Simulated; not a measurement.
Reactions of `[NH]=[Mo](=[NH])([NH2])[F]`.

Isolated molecules relaxed with PBE0-D4/def2-TZVP; ΔE leaves out vibrations. CCSD(T)/CBS is the MP2 limit (def2-TZVPP, def2-QZVPP) plus CCSD(T) − MP2 in def2-TZVPP, frozen cores. This one scheme is used for every species. Functionals use def2-TZVPP. B3LYP here is the variant with VWN-RPA as its local correlation; programs differ in this. def2 core potentials past Kr. For Ge, Mo outer-core shells are correlated without core-valence functions, which leaves a few kJ/mol of doubt a bond. Scalar relativity is left out up to krypton. Each species was taken in one conformer, which may not be the lowest.

| reaction | B3LYP-D4 (eV) | ωB97X-V (eV) | MP2/CBS(def2) (eV) | B2PLYP (eV) | CCSD(T)/CBS(def2) (eV) |
| --- | --- | --- | --- | --- | --- |
| `[NH]=[Mo](=[NH])([NH2])[F]` + `CN([SiH2]F)[SiH2]Cl` → `[NH]=[Mo](=[NH])([NH2])[Cl]` + `CN([SiH2]F)[SiH2]F` | -0.57 | -0.50 | -0.83 | -0.66 | -0.67 |
| `[NH]=[Mo](=[NH])([NH2])[F]` + `CO[Si]C` → `C[O][Mo](=[NH])(=[NH])[NH2]` + `C[Si]F` | 0.01 | 0.04 | -0.06 | 0.00 | -0.03 |
| `[NH]=[Mo](=[NH])([NH2])[F]` + `NC(O)(F)F` → `[NH]=[Mo](=[NH])([OH])[F]` + `NC(N)(F)F` | -0.32 | -0.33 | -0.31 | -0.33 | -0.29 |
| `[NH]=[Mo](=[NH])([NH2])[F]` + `CCc1ccccc1` → `[CH3][Mo](=[NH])(=[NH])[F]` + `NCc1ccccc1` | 1.10 | 1.08 | 1.11 | 1.10 | 1.06 |
| `[NH]=[Mo](=[NH])([NH2])[F]` + `OCN[SiH2]O` → `[NH]=[Mo](=[NH])([NH2])[OH]` + `OCN[SiH2]F` | -0.09 | -0.06 | -0.14 | -0.11 | -0.13 |
| `[NH]=[Mo](=[NH])([NH2])[F]` + `[F][Ge][O][SiH3]` → `[NH]=[Mo](=[NH])([F])[F]` + `[NH2][Ge][O][SiH3]` | 0.12 | 0.08 | 0.13 | 0.10 | 0.12 |

Largest T1 diagnostic: 0.022, for `[NH]=[Mo](=[NH])([OH])[F]`.

Wall times of runs on species here (6 to 18 atoms): PBE0-D4/def2-TZVPP single point (19 runs), 1.2 to 11 s each on 2 to 4 threads, plus one NVIDIA H100 GPU for 5 of the runs; CCSD(T)/def2-QZVPP single point, 2 min on 4 threads. They ran on various AMD EPYC, Arm Neoverse and Intel Xeon processors (where recorded). Some hosts and some GPUs were shared with other jobs. The program was a development build.
